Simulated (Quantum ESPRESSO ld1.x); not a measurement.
The numbers below are computed, except where a source is named.
Species: the uranium ion U48+. Configuration: [Kr] 4d7 5s1 (not the ground configuration).

Level of theory: scalar-relativistic Kohn-Sham, LDA (Slater exchange, Perdew-Wang correlation), spin-polarised, spherical densities, point nucleus; open shells are filled with parallel spins first (ld1.x of Quantum ESPRESSO 7.5).

Energy parts (eV):
part                      energy
total                  -717526.3
kinetic                 852455.9
electron-nucleus      -1712731.0
Hartree                 152552.8
exchange-correlation     -9804.1

Orbitals (lengths in bohr, moments of r in powers of bohr; <r^-3> diverges for s and p1/2; r(max) is where P^2 peaks):
| orbital | occ. | eigenvalue (eV) | <r^2> | r(max) | <r^-3> | <r> |
|---|---|---|---|---|---|---|
| 1s up | 1 | -118367 | 0.0002615 | 0.008119 | - | 0.01364 |
| 1s down | 1 | -118366 | 0.0002615 | 0.008119 | - | 0.01364 |
| 2s up | 1 | -24041.5 | 0.003907 | 0.04829 | - | 0.05729 |
| 2s down | 1 | -24036.8 | 0.003907 | 0.04829 | - | 0.05729 |
| 2p up | 3 | -20364.9 | 0.003496 | 0.04128 | 47500 | 0.05340 |
| 2p down | 3 | -20360.8 | 0.003496 | 0.04128 | 47510 | 0.05340 |
| 3s up | 1 | -7774.47 | 0.02465 | 0.1362 | - | 0.1468 |
| 3s down | 1 | -7771.13 | 0.02463 | 0.1363 | - | 0.1467 |
| 3p up | 3 | -6748.99 | 0.02627 | 0.1389 | 11780 | 0.1505 |
| 3p down | 3 | -6745.43 | 0.02625 | 0.1389 | 11780 | 0.1505 |
| 3d up | 5 | -5879.75 | 0.02171 | 0.1133 | 1309 | 0.1366 |
| 3d down | 5 | -5875.38 | 0.02170 | 0.1133 | 1309 | 0.1365 |
| 4s up | 1 | -3449.47 | 0.1005 | 0.2924 | - | 0.2988 |
| 4s down | 1 | -3439.42 | 0.1005 | 0.2923 | - | 0.2988 |
| 4p up | 3 | -3080.45 | 0.1120 | 0.3081 | 3815 | 0.3144 |
| 4p down | 3 | -3070.44 | 0.1119 | 0.3080 | 3813 | 0.3144 |
| 4d up | 5 | -2737.74 | 0.1126 | 0.3035 | 414.9 | 0.3137 |
| 4d down | 2 | -2727.60 | 0.1126 | 0.3035 | 415.1 | 0.3137 |
| 4f up | 0 | -2423.87 | 0.09441 | 0.2499 | 103.3 | 0.2890 |
| 4f down | 0 | -2414.98 | 0.09421 | 0.2494 | 103.7 | 0.2887 |
| 5s up | 1 | -1924.59 | 0.3025 | 0.5324 | - | 0.5205 |
| 5s down | 0 | -1914.98 | 0.3029 | 0.5324 | - | 0.5208 |
| 5p up | 0 | -1761.71 | 0.3373 | 0.5638 | 1612 | 0.5485 |
| 5p down | 0 | -1752.29 | 0.3381 | 0.5640 | 1609 | 0.5491 |
| 6s up | 0 | -1229.55 | 0.7208 | 0.8540 | - | 0.8041 |
| 6s down | 0 | -1224.57 | 0.7256 | 0.8561 | - | 0.8069 |

The highest occupied level is 5s up at -1924.6 eV. The configuration is held as typed, so some empty levels lie below it. Spin moment in Bohr magnetons: 4.

Timing: the calculation behind this needed 0.81 s on one thread (processor not recorded).
